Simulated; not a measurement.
Results of a calculation; reference values are marked as such.
Eu, 63 electrons, occupied as [Xe] 4f5.5 5d1.5 6s2 (fractional occupations, a model configuration). Code: a radial shooting solver on a logarithmic mesh with Libxc functionals. Model: scalar-relativistic Kohn-Sham, PBE, spin-unpolarised, spherical densities, finite nucleus; Fermi nuclear charge, rms radius 5.1115 fm.

Radial electron density D(r) = 4 pi r^2 rho(r):

r (bohr),D(r) (e/bohr)
0.002728,18.47
0.003176,22.86
0.003697,28.02
0.004339,34.33
0.005051,41.10
0.00588,48.48
0.006845,56.25
0.008033,64.40
0.009352,71.59
0.01089,77.61
0.01267,81.85
0.01487,83.85
0.01731,83.27
0.02016,80.69
0.02347,77.20
0.02732,74.47
0.03206,74.52
0.03732,78.81
0.04345,87.28
0.05058,98.03
0.05936,107.8
0.0691,111.4
0.08044,107.3
0.09365,97.36
0.1099,86.78
0.1279,83.14
0.1489,87.80
0.1734,95.67
0.2035,97.10
0.2369,85.69
0.2758,65.34
0.321,47.00
0.3767,39.63
0.4386,42.95
0.5106,47.19
0.5944,44.73
0.692,35.47
0.812,24.22
0.9453,16.74
1.101,12.93
1.281,10.83
1.503,8.587
1.75,6.129
2.038,3.919
2.372,2.409
2.784,1.557
3.241,1.157
3.773,0.8859
4.392,0.6258
5.154,0.3698
6,0.1873
6.985,0.07854
8.132,0.02661
9.543,0.006494
11.11,0.001269
12.93,0.0001810

D(r) has 4 maxima, at r = 0.0155, 0.0691, 0.192, 0.527 bohr, and minima at 0.0296, 0.126, 0.380 bohr, inside which lie 1.94, 11.11, 29.23 electrons.

Run time: the run behind this took 0.16 s (wall time) on one thread (processor not recorded).
